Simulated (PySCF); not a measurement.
Spectrum to structure. Method: TDDFT PBE0/def2-SVPD, vertical, gas phase, core orbitals frozen in the response (PySCF 2.14.0, density-fitted response routines). Geometries: GFN2-xTB, one conformer each.

```tsv
state	λ (nm)	f
S1	254.9	0.0001
S2	192.5	0.127
S3	190.2	0.343
S4	171.4	0.0008
S5	161.2	0.0001
S6	159.6	0.032
```

Triplets computed (Tamm–Dancoff): 3.87, 4.47 eV.

**Question.** Which structure fits? All have the formula C5H8O2.
A. `C1C2(CO1)COC2`
B. `O1C(OCC1)C=C`
C. `C(C)C(OC)=C=O`
D. `C=CC(=O)OCC`

**Answer.** D. Its S1 lies at 4.86 eV; the nearest of the others has S1 at 6.25 eV. S1 is HOMO→LUMO (97%). Löwdin shares by element: HOMO oxygen 77%, carbon 17% or more; LUMO carbon 68% or more, oxygen 13% or more (atoms not listed hold the other 20%). At the same level the other candidates give, for their lowest levels:
- `C=CC1OCCO1`: 198 nm (f 0.000); 190 nm (f 0.003); 169 nm (f 0.005); 167 nm (f 0.027); 164 nm (f 0.236); T1 4.46 eV; HOMO -7.73, LUMO -0.08 eV
- `CCC(=C=O)OC`: 516 nm (f 0.000); 233 nm (f 0.011); 205 nm (f 0.011); 198 nm (f 0.010); 196 nm (f 0.002); T1 1.91 eV; HOMO -5.95, LUMO -1.47 eV
- `C1OCC12COC2`: 187 nm (f 0.001 summed over 2 states); 178 nm (f 0.073 summed over 2 states); 162 nm (f 0.000); 160 nm (f 0.000); 159 nm (f 0.000) [of 8 roots; the last level is left out, as the window may have cut its degenerate partner]; T1 6.35 eV; HOMO -7.52, LUMO 0.54 eV

Shape of the structure used: `[CH2:1]=[CH:2][C:3](=[O:4])[O:5][CH2:6][CH3:7]`: C1–C2–C3–O4 0°, C2–C3–O5–C6 180°, C3–O5–C6–C7 180°.

Run times: 4 timed runs behind this (TDDFT PBE0/def2-SVPD; inputs of 15 atoms) took 31 to 38 s of wall time each, on one thread of Arm Neoverse V1 or Intel Xeon Platinum 8375C (where recorded). Some hosts were shared with other jobs, which can slow a run.
